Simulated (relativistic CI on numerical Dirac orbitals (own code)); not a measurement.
**Sensitivity of the levels of Mt58+ to α and to the nuclear radius**

Method of calculation: Dirac-Coulomb-Breit CI, separate exchange-only KLI orbitals for each configuration, derivatives by finite differences, unscaled Slater integrals, QED left out (own radial code, finite nucleus).

Configuration list (outside the closed core [Ar] 3d10 4p6 4d10): 4s²4f⁵, 4s²4f⁴5s, 4s²4f³5s², 4s4f⁴5s², 4f⁵5s². Levels of other configurations are missing.

With x = (α/α₀)² − 1 an excitation energy changes as ω = ω₀ + qx; K = 2q/ω₀ is the relative enhancement. Terms are leading LS components, so labels can repeat. The field-shift factor is F = δν/δ⟨r²⟩ for the transition from the lowest level.

Lowest level 4s²4f⁵ ⁴G°5/2.

```tsv
Level	ω₀ (cm⁻¹)	q (cm⁻¹)	F (GHz/fm²)
4s²4f⁵ ⁴G°7/2	253642	278200	84
4s²4f⁵ ⁶H°5/2	268489	277000	84.6
4s²4f⁵ ⁴F°3/2	277097	276400	84.9
4s²4f⁵ ⁴D°1/2	298493	280300	87.3
4s²4f⁵ ²L°15/2	300601	262000	84.1
4s²4f⁵ ²H°9/2	315079	280700	88.9
4s²4f⁵ ²I°11/2	328408	275000	88.4
4s²4f⁵ ²K°13/2	335077	274200	89
4s²4f⁵ ²G°7/2	357525	295000	94.8
4s²4f⁵ ²H°9/2	384779	291700	95.8
4s²4f⁵ ²D°5/2	404555	284500	94.8
4s²4f⁵ ²H°11/2	417940	290500	97.6
4s²4f⁵ ⁴P°3/2	428408	278400	94.8
```

At this charge energies of transitions that change n are usually good to better than 1 %, and those within a shell (Δn = 0) to a few per cent.

Problem. Which transition from the lowest level has the largest |K|?

Solution. 4s²4f⁵ ⁴G°7/2 at 253642 cm⁻¹, K = 2.19.
